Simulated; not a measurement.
BiC₈⁺. Total charge 1; singlet. Geometry PBE-D4/def2-SVP; atoms count from 1.

```xyz
9

Bi   -1.275    2.746   -1.205
C    -0.951   -1.392    0.806
C     0.000    1.057   -0.536
C     0.343   -1.730    0.839
C     1.352   -1.054    0.384
C     1.186    0.334   -0.310
C    -1.336    0.729   -0.221
C    -1.716   -0.460    0.400
C     2.396   -0.230   -0.157
```

In the def2 sets Bi takes a core potential; there is no spin–orbit coupling. The restricted singlet is unstable towards broken spin symmetry at other levels; at PBE0-D4/def2-TZVP this wasn't settled. Another isomer (singlet) lies 1.33 eV lower at PBE0-D4/def2-TZVP; other spin states weren't run for this one.

Estimate the Mulliken populations from the PBE0/def2-TZVP orbitals of the program.


```
atom  charge (e)
 Bi1        0.88
  C2        0.16
  C3       -0.22
  C4        0.02
  C5        0.11
  C6        0.15
  C7        0.03
  C8       -0.12
  C9       -0.01
```
Mulliken values depend strongly on the basis.

And the Mayer bond orders between heavy atoms (over 0.3)?

Bi1–C3 1.07 (2.22 Å); Bi1–C7 0.94 (2.25 Å); C2–C4 1.47 (1.34 Å); C2–C8 2.15 (1.27 Å); C3–C6 1.32 (1.41 Å); C3–C7 1.28 (1.41 Å); C4–C5 1.83 (1.30 Å); C5–C6 0.77 (1.56 Å); C5–C9 0.88 (1.44 Å); C6–C9 1.17 (1.34 Å); C7–C8 1.24 (1.39 Å).
